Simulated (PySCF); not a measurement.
GeH₇NOSi, SMILES [OH][GeH2][NH][SiH3]. Atoms are numbered in the order given.

```xyz
11

O      2.0835     0.6270     0.0725
Ge     0.7513    -0.5569     0.0819
N     -0.7514     0.1246    -0.7050
Si    -2.1772     0.7271     0.0815
H      1.8591     1.4533     0.5153
H      0.3577    -0.9235     1.5198
H      1.3114    -1.7168    -0.7429
H     -0.6958     0.2247    -1.7156
H     -2.3722     2.1967    -0.1214
H     -2.0113     0.4655     1.5402
H     -3.4195     0.0518    -0.4024
```

Geometry optimised at ωB97X-D3(BJ)/def2-SVP. The structure was generated by enumeration, and PubChem lists no compound with its InChIKey, so it may never have been made. One conformer was computed; it need not be the lowest.

All values below come from PBE/def2-TZVP (PySCF).

ESP charges are fitted to the potential on shells at 1.4 to 2.0 van der Waals radii. Atomic charges (e):

```
atom    IAO  Mulliken  meta-Löwdin  ESP fit
----  -----  --------  -----------  -------
O1    -0.75     -0.51        -0.72    -0.66
Ge2    0.89      0.37         0.78     0.54
N3    -0.88     -0.48        -0.74    -0.70
Si4    0.70      0.22         0.55     0.31
H5     0.35      0.30         0.33     0.41
H6    -0.10     -0.01        -0.07    -0.06
H7    -0.09      0.00        -0.06    -0.04
H8     0.27      0.22         0.24     0.38
H9    -0.14     -0.04        -0.11    -0.07
H10   -0.12     -0.03        -0.09    -0.05
H11   -0.13     -0.04        -0.10    -0.07
```
